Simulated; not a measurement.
The numbers below are computed, except where a source is named.
Problem. Neutral nobelium, [Rn] 5f14 7s2. Code: a radial shooting solver on a logarithmic mesh with Libxc functionals. Model: non-relativistic Kohn-Sham, exchange-only B88, spin-polarised, spherical densities, point nucleus. Every spin shell is full or empty, so the densities are truly spherical. Functionals are evaluated on that one density, not self-consistently. Rank these orbital-free kinetic functionals by their error against the exact value of the orbitals, and give that value: Thomas-Fermi, TF + vW, TF + vW/9, TF + vW/5, APBEK, revAPBEK, Thakkar, Pearson, LKT, PG1, DePristo-Kress, Ernzerhof.

Solution. Exact: 32789.9 hartree. From best to worst, with 100 (|E| - |E exact|)/|E exact| (equal figures are ties): APBEK +0.06, revAPBEK +0.18, DePristo-Kress -0.20, Ernzerhof -0.45, TF + vW/9 -0.63, Pearson -0.76, Thakkar -0.84, TF + vW/5 +2.26, Thomas-Fermi -4.26, PG1 +11.30, LKT +14.53, TF + vW +28.35.

Run time: the calculation behind this took 0.49 s of wall time on one thread (processor not recorded).
